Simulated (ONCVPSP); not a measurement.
**Pseudopotential generation for At: ONCV, PBE, scalar-relativistic.**

- Element: astatine
- Generator: ONCVPSP 4.0.1
- Type: optimised norm-conserving Vanderbilt (ONCV)
- Functional: PBE
- Relativity: scalar-relativistic
- Frozen core: [Kr] 4d10 4f14
- Valence charge: 25
- Reference configuration: 5s2 5p6 5d10 6s2 6p4 (charge +1)
- Partial waves: 5s+6s: rc 1.45 bohr, ncon 4, nbas 8, qcut 9.1 1/bohr, 2 projectors; 5p+6p: rc 1.40 bohr, ncon 4, nbas 7, qcut 8 1/bohr, 2 projectors; 5d: rc 1.70 bohr, ncon 4, nbas 9, qcut 9.5 1/bohr, 2 projectors, debl 0.8 Ha; f scattering state at 0.05 Ha: rc 1.40 bohr, ncon 4, nbas 7, qcut 7.4 1/bohr, 1 projector
- Local potential: polynomial inside 0.95 bohr (lpopt 5, dvloc0 6 Ha)
- Core correction: none

In the d channel the program set the typed energies aside and used -1.785, 0.250 Ha.

* Cutoffs needed: 31 Ha and 37 Ha (the cutoffs (Ha) at which the residual kinetic energy of the hardest occupied pseudo-wave falls to 1 and 0.1 mHa per electron)
* Ghost test: no bound ghost flagged; GHOST(+) flagged for s at 170.8 eV
* Largest excitation error: -23 meV (all-electron minus pseudo) for 5s2 5p6 5d10 6s2 6p2, out of 4 test configurations

Time and hardware: the ONCVPSP run behind this took 5.8 s on one thread (processor not recorded).
